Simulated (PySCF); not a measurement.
Ranking problems on computed properties.

Each SMILES stands for a single optimised conformer of the isolated species, non-relativistic unless stated. Electronic properties by PySCF.

The conformers computed, where there is a choice (atom-mapped SMILES and torsion angles):
- `[CH3:1][O:2][CH2:3][CH2:4][OH:5]`: C1–O2–C3–C4 180°, O2–C3–C4–O5 -63°, H–O5–C4–C3 51°
- `[OH:1][SiH2:2][c:3]1[cH:4][cH:5][n:6][cH:7][cH:8]1`: O1–Si2–C3–C4 -55°, H–O1–Si2–C3 -57°
- `[CH3:1][O:2][C:3]1=[CH:4][CH2:5][CH2:6][S@@:7]1=[O:8]`: C1–O2–C3–C4 172°
- `[O:1]=[CH:2][NH:3][C:4]1=[CH:5][SiH2:6][CH:7]=[CH:8]1`: O1–C2–N3–C4 0°, C2–N3–C4–C5 0°
- `[CH:1]#[C:2][CH2:3][S:4](=[O:5])(=[O:6])[CH2:7][CH3:8]`: C2–C3–S4–O5 72°, C3–S4–C7–C8 -61°
- `[F:1][CH2:2][C@@:3]12[CH2:4][C@@H:5]1[C@@H:6]2[F:7]`: F1–C2–C3–C4 -124°
- `[O:1]=[CH:2]/[C:3]([SiH3:4])=[CH:5]\[Si:6]([F:7])([F:8])[F:9]`: O1–C2–C3–Si4 180°, C3–C5–Si6–F7 71°
- `[CH3:1][CH:2]([CH3:3])[CH2:4][F:5]`: C1–C2–C4–F5 65°

The conformers of `C=NC[SiH2][Si@@H](O)C=O` and `FC1=CCC[C@@H]1F` aren't listed.

(1) Rank by dipole moment, highest first (PBE0/def2-SVPD at GFN2-xTB geometries).
A. `COCCO`
B. `O=CNC1=C[SiH2]C=C1`
C. `C#CCS(=O)(=O)CC`
D. `Cl[Si@@H]1OC([C@H]1Cl)=C`
E. `COC1=CCC[S@@]1=O`
F. `O[SiH2]c1ccncc1`

(2) Rank by smallest rotational constant, highest first (GFN2-xTB).
A. `FC[C@@]12C[C@@H]1[C@@H]2F`
B. `C(CO)OC`
C. `COC1=CCC[S@@]1=O`
D. `O[SiH2]c1ccncc1`
E. `O=C/C([SiH3])=C\[Si](F)(F)F`
F. `CC(CF)C`
G. `C=C1O[Si@@H](Cl)[C@@H]1Cl`
H. `C#CCS(=O)(=O)CC`

(3) By how much do the two ends of that ranking differ?

(4) Rank by electronic spatial extent ⟨r²⟩ about the centre of nuclear charge, lowest first (PBE0/def2-SVPD at GFN2-xTB geometries).
A. `Cl[C@H]1[Si@H](Cl)OC1=C`
B. `O[SiH2]c1ccncc1`
C. `C#CCS(=O)(=O)CC`
D. `COCCO`

(5) Give the two extremes of that set in Å².

(6) Rank by lowest triplet excitation (Tamm–Dancoff), lowest first (TDA PBE0/def2-SVPD at GFN2-xTB geometries).
A. `COCCO`
B. `C=NC[SiH2][Si@@H](O)C=O`
C. `C=C1O[Si@@H](Cl)[C@@H]1Cl`
D. `O[SiH2]c1ccncc1`
E. `FC1=CCC[C@@H]1F`

(7) By how much do the two ends of that ranking differ?

(8) Rank by static isotropic polarisability, lowest first (PBE0/def2-SVPD at GFN2-xTB geometries).
A. `C=NC[SiH2][Si@@H](O)C=O`
B. `c1c([SiH2]O)ccnc1`
C. `C1=C([S@@](=O)CC1)OC`
D. `COCCO`
E. `O=CNC1=C[SiH2]C=C1`
F. `FC1=CCC[C@@H]1F`

(9) Rank by lowest singlet excitation, highest first (TDDFT PBE0/def2-SVPD at GFN2-xTB geometries).
A. `O[SiH2]c1ccncc1`
B. `C#CCS(=O)(=O)CC`
C. `C=C1O[Si@@H](Cl)[C@@H]1Cl`
D. `COCCO`
E. `C=NC[SiH2][Si@@H](O)C=O`
F. `COC1=CCC[S@@]1=O`
G. `O=CNC1=C[SiH2]C=C1`

(10) Give the two extremes of that set as wavelengths.

Answers

(1) C (4.66 D), B (3.76 D), E (2.77 D), A (2.40 D), F (1.61 D), D (0.93 D).

(2) F (2.647 GHz), B (2.448 GHz), A (1.642 GHz), H (1.227 GHz), C (1.131 GHz), D (0.896 GHz), G (0.762 GHz), E (0.604 GHz).

(3) By 2.043 GHz, between `CC(C)CF` and `O=C/C([SiH3])=C\[Si](F)(F)F`.

(4) D (530 bohr²), C (1077 bohr²), B (1268 bohr²), A (1407 bohr²).

(5) `COCCO`: 149 Å²; `C=C1O[Si@@H](Cl)[C@@H]1Cl`: 394 Å².

(6) B (2.52 eV), D (3.82 eV), C (3.99 eV), E (4.32 eV), A (6.97 eV).

(7) By 4.45 eV, between `COCCO` and `C=NC[SiH2][Si@@H](O)C=O`.

(8) D (49.4 au), F (57.0 au), C (86.0 au), B (90.4 au), E (95.2 au), A (107.3 au).

(9) D (7.17 eV), B (6.36 eV), C (5.46 eV), F (4.94 eV), A (4.47 eV), G (4.07 eV), E (3.24 eV).

(10) `C=NC[SiH2][Si@@H](O)C=O`: 382 nm; `COCCO`: 173 nm.

Run times: 11 timed runs behind this (inputs of 11 to 17 atoms) took 13 s to 2.1 min of wall time each (median 47 s), on one thread of various Arm Neoverse and Intel Xeon processors (where recorded). Some hosts were shared, so the times are rough.
